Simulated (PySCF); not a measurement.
Results of a calculation; reference values are marked as such.
# CH10GeNSi2

CH10GeNSi2 is a small molecule (built as: Ge site whose three back bonds go to H, H, N(SiH3)2; end group CH2), neutral, doublet. The structure, one conformer, was relaxed in the gas phase by PBE0-D3(BJ)/def2-SVP. No frequency run checks that it is a minimum.

SMILES: [CH2][GeH2][N]([SiH3])[SiH3]

```xyz
15

Ge    0.410    1.251   -0.671
N    -0.011   -0.056    0.598
Si   -1.691   -0.346    0.994
Si    1.235   -1.165    1.126
C     0.287    0.550   -2.456
H    -0.608    2.388   -0.476
H     1.851    1.698   -0.369
H    -1.786   -0.877    2.388
H    -2.349   -1.338    0.083
H    -2.446    0.940    0.886
H     0.922   -1.638    2.510
H     1.359   -2.375    0.250
H     2.552   -0.459    1.115
H     1.133    0.057   -2.948
H    -0.647    0.572   -3.026
```
Atoms count from 1 in this order.

EPR values by unrestricted B3LYP, IGLO-III on C N Si, def2-TZVP-core on Ge, pcH-1 on H (-core: s and p functions uncontracted, three tight s functions added).

(1) Predict g and the largest hyperfine couplings. Where does the spin sit?

(2) How do the isotropic couplings move with BHandHLYP?

Answers

(1) g = 1.9995, 2.0021, 2.0034. The spin sits on C5 (107 %, bonded to 1 Ge + 2 H) by Mulliken populations.
```json
{"atom": "C5", "isotope": "13C", "isotropic (MHz)": "84.6", "dipolar, principal values (MHz)": "-76.0, -74.8, 150.8"}
{"atom": "H15", "isotope": "1H", "isotropic (MHz)": "-59.0", "dipolar, principal values (MHz)": "-36.8, -0.9, 37.7"}
{"atom": "H14", "isotope": "1H", "isotropic (MHz)": "-59.0", "dipolar, principal values (MHz)": "-36.8, -0.9, 37.7"}
{"atom": "Ge1", "isotope": "73Ge", "isotropic (MHz)": "16.7", "dipolar, principal values (MHz)": "-1.4, -0.7, 2.1"}
{"atom": "N2", "isotope": "14N", "isotropic (MHz)": "11.7", "dipolar, principal values (MHz)": "-2.1, -2.0, 4.1"}
{"atom": "H7", "isotope": "1H", "isotropic (MHz)": "5.1", "dipolar, principal values (MHz)": "-3.3, -2.2, 5.5"}
```

(2) C5 84.6 to 108.0 MHz, H15 -59.0 to -68.3 MHz, H14 -59.0 to -68.3 MHz, Ge1 16.7 to 20.8 MHz.

Hyperfine couplings lack scalar relativity, which matters from Cu on.

Timing: of two timed runs behind this (inputs of 15 atoms), the shorter needed 2.1 min of wall time and the longer 2.2 min, on one thread of Intel Xeon 6975P-C. The hosts were shared, so the times are rough.
